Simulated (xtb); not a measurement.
xtb input (GFN2-xTB):

```bash
xtb mol.xyz --gfn 2 --sp --chrg -1 --uhf 1
```
mol.xyz:
```
4

Nb     0.23377099    -0.07053266     0.29820015
O      1.81205364    -0.68853535    -0.16210776
O     -0.49777101    -1.04272266     1.56488074
Cl    -1.18228658     0.98481784    -1.37931706
```

End of the output:

```
         :::::::::::::::::::::::::::::::::::::::::::::::::::::
         ::                     SUMMARY                     ::
         :::::::::::::::::::::::::::::::::::::::::::::::::::::
         :: total energy             -14.835306948838 Eh    ::
         :: gradient norm              0.039387929663 Eh/a0 ::
         :: HOMO-LUMO gap              1.740675978668 eV    ::
         ::.................................................::
         :: SCC energy               -14.863473712728 Eh    ::
         :: -> isotropic ES            0.175503000044 Eh    ::
         :: -> anisotropic ES          0.001347678329 Eh    ::
         :: -> anisotropic XC         -0.007512569857 Eh    ::
         :: -> dispersion             -0.003091962538 Eh    ::
         :: repulsion energy           0.028166763889 Eh    ::
         :: add. restraining           0.000000000000 Eh    ::
         :: total charge              -1.000000000000 e     ::
         :::::::::::::::::::::::::::::::::::::::::::::::::::::

           -------------------------------------------------
          |                Property Printout                |
           -------------------------------------------------

    * Orbital Energies and Occupations

         #    Occupation            Energy/Eh            Energy/eV
      -------------------------------------------------------------
         1        2.0000           -0.9259117             -25.1953
         2        2.0000           -0.5229571             -14.2304
         3        2.0000           -0.4797555             -13.0548
         4        2.0000           -0.3313319              -9.0160
         5        2.0000           -0.2918204              -7.9408
         6        2.0000           -0.2875812              -7.8255
         7        2.0000           -0.2854037              -7.7662
         8        2.0000           -0.2755143              -7.4971
         9        2.0000           -0.2718342              -7.3970
        10        2.0000           -0.2665647              -7.2536
        11        2.0000           -0.2603020              -7.0832
        12        2.0000           -0.2460529              -6.6954
        13        1.0000           -0.2025684              -5.5122 (HOMO)
        14                         -0.1385997              -3.7715 (LUMO)
        15                         -0.1000738              -2.7231
        16                         -0.0390336              -1.0622
        17                         -0.0205575              -0.5594
        18                          0.1087344               2.9588
        19                          0.1921200               5.2279
        20                          0.1922260               5.2307
        21                          0.1971326               5.3643
        22                          0.1983479               5.3973
        23                          0.2015323               5.4840
        24                          0.2687342               7.3126
       ...                                ...                  ...
        26                          0.7557916              20.5661
      -------------------------------------------------------------
                  HL-Gap            0.0639687 Eh            1.7407 eV
             Fermi-level           -0.1974474 Eh           -5.3728 eV

     #   Z          covCN         q      C6AA      α(0)
     1  41 Nb       2.227     0.341   426.791    43.559
     2   8 O        0.734    -0.463    23.037     6.432
     3   8 O        0.734    -0.463    23.037     6.432
     4  17 Cl       0.759    -0.415   112.493    16.224

 Mol. C6AA /au·bohr⁶  :       1619.294536
 Mol. C8AA /au·bohr⁸  :     117723.725205
 Mol. α(0) /au        :         72.646954

Wiberg/Mayer (AO) data.
largest (>0.10) Wiberg bond orders for each atom

 ---------------------------------------------------------------------------
     #   Z sym  total        # sym  WBO       # sym  WBO       # sym  WBO
 ---------------------------------------------------------------------------
     1  41 Nb   5.238 --     3 O    2.177     2 O    2.177     4 Cl   0.885
     2   8 O    2.368 --     1 Nb   2.177     3 O    0.114
     3   8 O    2.368 --     1 Nb   2.177     2 O    0.114
     4  17 Cl   1.040 --     1 Nb   0.885
 ---------------------------------------------------------------------------

Topologies differ in total number of bonds
Writing topology from bond orders to xtbtopo.mol

molecular dipole:
                 x           y           z       tot (Debye)
 q only:       -0.073       0.697       0.046
   full:       -0.706       1.711      -0.593       4.940
molecular quadrupole (traceless):
                xx          xy          yy          xz          yz          zz
 q only:       -2.435       4.363       3.310      -0.836       6.749      -0.875
  q+dip:       -2.489       5.849       3.440      -1.891       8.565      -0.951
Note: The following floating-point exceptions are signalling: IEEE_UNDERFLOW_FLAG IEEE_DENORMAL
normal termination of xtb
   full:       -2.700       5.615       3.711      -1.523       8.415      -1.011

           -------------------------------------------------
          | TOTAL ENERGY              -14.835306948838 Eh   |
          | GRADIENT NORM               0.039387929663 Eh/α |
          | HOMO-LUMO GAP               1.740675978668 eV   |
           -------------------------------------------------

------------------------------------------------------------------------
------------------------------------------------------------------------
 total:
 SCF:
```
